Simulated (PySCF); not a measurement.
AlH, SMILES [AlH] (connectivity only; charge and spin as stated), neutral, multiplicity 1. Heavy atoms are numbered as in [AlH:1]. Hydrogens are named by the atom that carries them.

The structure is a stationary point at B3LYP-D3(BJ)/def2-TZVPD.

The numbers are results of CAM-B3LYP/def2-TZVPD (PySCF), not measurements.

ESP charges are fitted to the potential on shells at 1.4 to 2.0 van der Waals radii. Atomic charges (e), one atom of each kind:

```tsv
atom	ESP fit	IAO	meta-Löwdin
Al1 (AlH)	0.13	0.25	___
H on Al1	-0.13	-0.25	___
```

Fill in the missing entries. (Estimate from the structure and the level; the computed values follow.)


- Al1 (AlH), meta-Löwdin: 0.19
- H on Al1, meta-Löwdin: -0.19
